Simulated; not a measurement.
## A basis-limit estimate, worked out

An elementary step of C3H8AlF, closed shell (C₃H₈AlF ([CH3][CH2][Al]([CH3])[F]) → CH₄AlF ([CH3][AlH][F]) + C₂H₄ (C=C); Al–C, C–H broken or loosened, Al–H formed or tightened). “Start” and “end” are the PBE0-D4/def2-TZVP structures reached by relaxing down either side of its saddle point, with the molecules still in contact.

Basis: def2-TZVPP and def2-QZVPP; cores frozen in the correlated methods.

Energies in eV:

| quantity | end | start |
| --- | --- | --- |
| Hartree–Fock, triple zeta (X = 3) | -12511.11691 | -12511.99837 |
| Hartree–Fock, quadruple zeta (X = 4) | -12511.60723 | -12512.48608 |
| MP2 correlation, X = 3 | -23.32675 | -23.49469 |
| MP2 correlation, X = 4 | -25.06549 | -25.23775 |
| CCSD(T) correlation, X = 3 | -25.48224 | -25.55375 |

Question: Work out the step energy at the basis limit: extrapolate Hartree–Fock as E(X) = E∞ + A exp(−7.88 √X) and the MP2 correlation as E(X) = E∞ + B X^−2.97 (the exponents that Neese and Valeev fitted for def2-TZVPP and QZVPP), then add CCSD(T) − MP2 in triple zeta.

Answer: Each step is linear, so take the differences first (end − start): Hartree–Fock 0.88146 (X = 3) and 0.87885 (X = 4); MP2 correlation 0.16794 and 0.17226; CCSD(T) correlation 0.07151.
Two points give E∞ = E(4) + w [E(4) − E(3)], with w = 1/(exp(7.88 (2 − √3)) − 1) = 0.1377 for Hartree–Fock and w = 1/((4/3)^2.97 − 1) = 0.7407 for the correlation.
Hartree–Fock: 0.87885 + 0.1377 × (-0.00261) = 0.8785 eV.
MP2 correlation: 0.17226 + 0.7407 × 0.00432 = 0.1755 eV.
CCSD(T) − MP2: 0.07151 − 0.16794 = -0.0964 eV.
Sum: 0.8785 + 0.1755 + (-0.0964) = 0.9576 eV, or 22.08 kcal/mol. Plain CCSD(T) in triple zeta gives 0.9530 eV, so the larger basis shifts the result by 0.0046 eV.

The T1 diagnostic stays at or below 0.015.

Such eliminations are a main way in which metal alkyl precursors decompose in metal-organic vapour deposition.

Labels in which every atom is bracketed show which atoms are joined, not bond orders.

For scale, one of the runs: CCSD(T)/def2-TZVPP, 278 basis functions, launched by `dft run in.yaml --threads 8 --pin off --events-out ev --progress --plain --max-ram 19148MiB`. The run took 66 s on 8 CPU threads of a Oxide Virtual Turin-like (shared host), with 7.9 GiB of host memory at its peak.
